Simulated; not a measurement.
Removal energies from the meitnerium ion Mt8+, [Rn] 5f14 6d1, by Delta-SCF beside the eigenvalue of the level emptied. All-electron calculation, scalar-relativistic Kohn-Sham, PBEsol, spin-polarised, spherical densities, finite nucleus; Fermi nuclear charge, rms radius of each element as measured or else 0.836 A^(1/3) + 0.57 fm. Program: a radial shooting solver on a logarithmic mesh with Libxc functionals. Open shells are filled with parallel spins first.

removed from              final configuration  Delta-SCF (eV)  -eigenvalue (eV)
6d                                  [Rn] 5f14          108.36            101.28
6p                          [Hg] 5f14 6p5 6d1          162.14            153.53
5f                              [Rn] 5f13 6d1          169.29            157.17
6s            [Xe] 4f14 5d10 5f14 6s1 6p6 6d1          228.15            218.13

Timing: 5 timed runs behind this took 0.42 to 0.46 s of wall time each (median 0.44 s), on one thread (processor not recorded).
